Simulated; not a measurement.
`BC1(C)C=N1` + `[SH][GeH3]` → `B[S][GeH3]` + `CC1C=N1` at 600 K and 1 bar (ligand exchange at a B–C bond).

Calculated with an electronic-structure code (gas phase, PBE0-D4/def2-TZVP geometries, no zero-point term in ΔE). CCSD(T)/CBS adds triple-zeta CCSD(T) − MP2 to the extrapolated MP2 energy (def2 sets, frozen cores). For Ge outer-core shells are correlated without core-valence functions, which leaves a few kJ/mol of doubt a bond. Scalar relativity is left out up to krypton.

```tsv
species	CCSD(T)/CBS energy (Eh)	H − E (kJ/mol)	S (J/(mol·K))
`BC1(C)C=N1`	-197.16328	275.7	402.5
`[SH][GeH3]`	-2476.30083	123.6	342.5
`B[S][GeH3]`	-2501.70931	171.2	398.5
`CC1C=N1`	-171.78490	234.9	342.9
```

H − E and S are ideal-gas, rigid-rotor, harmonic terms from PBE0-D4/def2-TZVP, for one conformer and one mirror image of each species. 1 Eh = 2625.50 kJ/mol, R = 8.31446 J/(mol·K).

**Question.** By hand: ΔE, ΔH, ΔS and ΔG.

**Answer.** ΔE = (-2501.70931) + (-171.78490) − (-197.16328) − (-2476.30083) = -0.03010 Eh = -79.0 kJ/mol. Δ(H − E) = 171.2 + 234.9 − 275.7 − 123.6 = 6.8, so ΔH = -72.2 kJ/mol. ΔS = 398.5 + 342.9 − 402.5 − 342.5 = -3.6 J/(mol·K). ΔG = -72.2 − 600 × (-3.6)/1000 = -70.0 kJ/mol.

**Question.** By hand: the equilibrium constant, and the temperature at which ΔG would vanish if ΔH and ΔS stayed fixed.

**Answer.** log₁₀ K = −ΔG/(RT ln 10) = 6.1. ΔG = 0 at ΔH/ΔS = 20056 K, far beyond where these terms or the molecules hold.

The number of gas molecules stays the same, so ΔS is small and ΔH decides. A doubt of 5 kJ/mol in ΔE shifts log₁₀ K by 0.4 here. Other conformers and mirror images would add mixing entropy, several J/(mol·K) or more a flexible species. Modes under 60 cm⁻¹, often nearly free rotors, make the harmonic entropy too high. These are equilibria of isolated gas molecules and say nothing of rates. Largest T1 diagnostic: 0.014 (customary marks: 0.02 for closed shells, 0.045 for open ones).

Wall times of runs on species here (6 to 11 atoms): PBE0-D4/def2-TZVP relaxation (4 runs), 8.5 to 97 s each; PBE0-D4/def2-TZVP vibrational analysis (4 runs), 33 s to 3.2 min each. They ran on 2 threads of Arm Neoverse V1 or Arm Neoverse V2 (where recorded). Some hosts were shared with other jobs. The program was a development build.
